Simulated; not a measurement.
The gradient vanishes at this geometry of TiH2(OH)2 (point group C2v).

```xyz
7

Ti     0.3132     0.0000     0.3155
H      0.0233     0.0000     1.9891
H      1.9879     0.0000     0.0309
O     -0.3127     1.5200    -0.3133
H     -0.8495     2.0949    -0.8545
O     -0.3127    -1.5200    -0.3133
H     -0.8495    -2.0949    -0.8545
```
Charge 0, spin multiplicity 1.

Task: Minimum or saddle, according to PBE0/def2-TZVP, restricted as run?

Result: Minimum. Vibrational wavenumbers (cm⁻¹): 167, 201, 223, 255, 368, 380, 569, 580, 596, 806, 873, 1739 (the lowest ones).
